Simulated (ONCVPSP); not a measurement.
# How hard is this technetium (Tc) ONCV potential?

- Element: Tc
- Generator: ONCVPSP 4.0.1
- Type: optimised norm-conserving Vanderbilt (ONCV)
- Functional: LDA (Perdew-Wang 92)
- Relativity: scalar-relativistic
- Frozen core: [Ar] 3d10
- Valence charge: 15
- Reference configuration: 4s2 4p6 4d5 5s1 5p1
- Partial waves: 4s+5s: rc 1.70 bohr, ncon 4, nbas 8, qcut 6 1/bohr, 2 projectors; 4p+5p: rc 1.75 bohr, ncon 4, nbas 8, qcut 9.4 1/bohr, 2 projectors; 4d: rc 2.45 bohr, ncon 5, nbas 9, qcut 7.7 1/bohr, 2 projectors, debl 3.6 Ha
- Local potential: polynomial inside 1.10 bohr (lpopt 5, dvloc0 3 Ha)
- Core correction: none

**Question.** For each optimised wave give the share of its norm inside rc, the residual kinetic energy above qcut (Ha) and the cutoffs (Ha) for errors of 10, 1, 0.1 and 0.01 mHa per electron.

**Answer.**

```csv
wave,norm inside rc,residual KE,10 mHa,1 mHa,0.1 mHa,0.01 mHa
4s,0.947,1.1e-04,10.1,14.5,18.7,58.6
5s,0.063,1.0e-04,4.9,13.8,18.0,49.0
4p,0.904,1.5e-08,10.2,18.7,27.2,32.5
5p,0.027,3.0e-09,7.0,10.4,22.1,29.7
4d,0.850,4.9e-09,13.9,17.8,21.2,23.7
d projector 2,0.189,1.6e-06,16.9,21.3,24.8,27.5
```

The occupied waves need 19 Ha and 27 Ha for 1 and 0.1 mHa. 1 of 4 tests not solved or not reliable.

Timing: the ONCVPSP run behind this needed 5 s on one thread (processor not recorded).
